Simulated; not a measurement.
The indium ion In2+, configuration [Kr] 4d10 5s1. Calculated with a radial shooting solver on a logarithmic mesh with Libxc functionals: Dirac Kohn-Sham, PBE, spin-unpolarised, spherical densities, finite nucleus; Fermi nuclear charge, rms radius 4.6156 fm.

Radial electron density D(r) = 4 pi r^2 rho(r):

```
   r/bohr * D(r) (the largest magnitude, 80.2, reaches the edge; | marks zero)
 0.002385 |   *
 0.003155 |      *
 0.004208 |          *
 0.005568 |               *
 0.007367 |                     *
 0.009826 |                             *
    0.013 |                                     *
   0.0172 |                                          *
  0.02294 |                                           *
  0.03036 |                                       *
  0.04017 |                                     *
  0.05357 |                                        *
  0.07088 |                                                 *
  0.09379 |                                                      *
   0.1251 |                                              *
   0.1655 |                                     *
    0.219 |                                        *
   0.2921 |                                           *
   0.3865 |                             *
   0.5113 |              *
    0.682 |             *
   0.9024 |              *
    1.194 |        *
    1.592 |   *
    2.107 |*
    2.788 *
    3.718 *
     4.92 *
     6.51 *
```

D(r) has 4 maxima, at r = 0.0208, 0.0923, 0.272, 0.813 bohr, and minima at 0.0411, 0.178, 0.595 bohr, inside which lie 2.03, 11.19, 29.02 electrons.

Run time: the run behind this took 0.08 s of wall time on one thread (processor not recorded).
